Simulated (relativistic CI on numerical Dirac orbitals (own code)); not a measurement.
Electric-dipole transitions in Bk LXXXVII

Calculated at this level of theory: Dirac-Coulomb-Breit CI, orbitals from a KLI potential per configuration, model QED (radiative potential, 1s self-energy scaled to tabulated hydrogen-like ionisation energies), unscaled Slater integrals (own radial code, finite nucleus).

Configuration list (outside the closed core [Ne]): 3s, 3p, 3d, 4s, 4p, 4d, 4f, 5s, 5p, 5d, 5f, 5g, 6s, 6p, 6d. Levels of other configurations are missing.

```
λ vac (Å)            Lower            Upper   A (s⁻¹)        gf  Branching (%)
   1.5426   3p 2P°_3/2 [3]   5d 2D_5/2 [17]  2.07e+14  4.43e-01           71.1
   1.5895    3d 2D_3/2 [4]  5f 2F°_5/2 [18]  2.82e+14  6.41e-01           62.6
   1.6451    3d 2D_5/2 [5]  5f 2F°_7/2 [19]  2.77e+14  9.00e-01           65.1
   1.7849   3p 2P°_1/2 [2]    4d 2D_3/2 [9]  2.69e+14  5.14e-01           76.7
   1.9014    3s 2S_1/2 [1]   4p 2P°_1/2 [7]  2.50e+14  2.71e-01           75.8
   2.1904   3p 2P°_3/2 [3]   4d 2D_5/2 [10]  3.95e+14  1.70e+00           99.1
   2.2760    3d 2D_3/2 [4]  4f 2F°_5/2 [11]  7.94e+14  3.70e+00           93.1
   2.3793    3d 2D_5/2 [5]  4f 2F°_7/2 [12]  8.06e+14  5.47e+00           99.5
   2.6071   3p 2P°_3/2 [3]    4s 2S_1/2 [6]  2.19e+14  4.46e-01           78.3
   3.1845   4p 2P°_3/2 [8]   6d 2D_5/2 [26]  4.92e+13  4.48e-01           25.0
   4.7651   4p 2P°_3/2 [8]   5d 2D_5/2 [17]  7.76e+13  1.58e+00           26.7
   4.9059    4d 2D_3/2 [9]  5f 2F°_5/2 [18]  1.39e+14  3.02e+00           30.9
   5.1029   4d 2D_5/2 [10]  5f 2F°_7/2 [19]  1.48e+14  4.61e+00           34.7
   5.1987  4f 2F°_5/2 [11]   5g 2G_7/2 [20]  2.41e+14  7.80e+00           94.5
   5.2851  4f 2F°_7/2 [12]   5g 2G_9/2 [21]  2.44e+14  1.02e+01           97.9
   5.7705   4p 2P°_3/2 [8]   5s 2S_1/2 [13]  7.07e+13  7.06e-01           32.6
   7.4106   3p 2P°_1/2 [2]    3d 2D_3/2 [4]  1.97e+13  6.48e-01           99.9
   7.4555    3s 2S_1/2 [1]   3p 2P°_3/2 [3]  2.68e+13  8.93e-01          100.0
   8.8263  5p 2P°_3/2 [15]   6d 2D_5/2 [26]  2.23e+13  1.56e+00           11.3
   10.815  5p 2P°_3/2 [15]   6s 2S_1/2 [22]  2.77e+13  9.70e-01           18.2
   18.238    4s 2S_1/2 [6]   4p 2P°_3/2 [8]  6.35e+12  1.27e+00            5.1
   18.331   4p 2P°_1/2 [7]    4d 2D_3/2 [9]  5.56e+12  1.12e+00            1.6
   22.405   3p 2P°_3/2 [3]    3d 2D_5/2 [5]  9.10e+11  4.11e-01           98.8
   36.454   5s 2S_1/2 [13]  5p 2P°_3/2 [15]  2.04e+12  1.63e+00            1.9
   36.724  5p 2P°_1/2 [14]   5d 2D_3/2 [16]  1.90e+12  1.54e+00            0.7
   55.099   4p 2P°_3/2 [8]   4d 2D_5/2 [10]  2.62e+11  7.16e-01            0.1
   64.081   6s 2S_1/2 [22]  6p 2P°_3/2 [24]  8.01e+11  1.97e+00            1.0
   64.583  6p 2P°_1/2 [23]   6d 2D_3/2 [25]  7.67e+11  1.92e+00            0.4
   109.49  5p 2P°_3/2 [15]   5d 2D_5/2 [17]  9.19e+10  9.91e-01            0.0
   191.28  6p 2P°_3/2 [24]   6d 2D_5/2 [26]  3.80e+10  1.25e+00            0.0
```

Terms are leading LS components. Brackets give the number of a level in order of energy, since labels repeat. The list gives strong lines, with weight on those to low levels, without lines whose two gauges differ by over a factor of 2.5. Levels whose partners in the same complex of configurations lie outside the list can be far off, and so can their lines. Rates are taken at the computed energies, electric ones in the length gauge.

At this charge energies of transitions that change n are usually good to better than 1 %, and those within a shell (Δn = 0) to a few per cent.

Task: From the table, what is the radiative lifetime of 5d 2D_5/2?

Result: The listed rates from this level add up to about 2.85e+14 s⁻¹, 98 % of its decay; with all channels τ = 3.44e-15 s.

Cost: the calculation behind this needed 0.41 s of wall time on one thread (processor not recorded).
